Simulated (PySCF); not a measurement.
Electron correlation in Tc²⁺ (technetium, charge +2)

[Kr] 4d5, high-spin 6S determinant. Computed with PySCF 2.14 in aug-cc-pwCVTZ-PP with ECP28MDF (8s8p7d4f3g, 122 functions), with scalar relativity through the core potential. Frozen: 4s2 4p6; 5 electrons correlated.

```tsv
level	correlation energy (mhartree)
CCSD	-70.64
(T)	-1.00
CCSD(T)	-71.64
```

Diagnostics: T1 = 0.00072, D1 = 0.0010, largest double amplitude 0.022.

Cost of the coupled-cluster step: of the order of 100 core-seconds, for 5 correlated electrons.
